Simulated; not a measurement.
Coherent X-ray form factor from a spherical all-electron density. All-electron calculation, Dirac Kohn-Sham, PBE, spin-unpolarised, spherical densities, finite nucleus; Fermi nuclear charge, rms radius of each element as measured or else 0.836 A^(1/3) + 0.57 fm. Program: a radial shooting solver on a logarithmic mesh with Libxc functionals.

| sin(theta)/lambda (1/angstrom) | f0 (electrons) |
|---|---|
| 0.05 | 97.044 |
| 0.1 | 94.355 |
| 0.15 | 90.390 |
| 0.2 | 85.705 |
| 0.25 | 80.793 |
| 0.3 | 75.999 |
| 0.4 | 67.427 |
| 0.5 | 60.402 |
| 0.6 | 54.657 |
| 0.8 | 45.803 |
| 1 | 39.258 |
| 1.25 | 33.015 |
| 1.5 | 27.991 |
| 2 | 20.399 |

The species is in the configuration that NIST lists as its ground one. Which atom or ion scatters so?

Answer. The fermium ion Fm2+, [Rn] 5f12. Extrapolating in s^2 from the first two rows gives f0(0) = 97.9, near the electron count 98; among species with that count, the fall with angle is slower the higher Z, and the table is that of Z = 100; from so few rows the species is fixed only to a neighbour or two.

The run behind this took 0.26 s of wall time on one thread (processor not recorded).
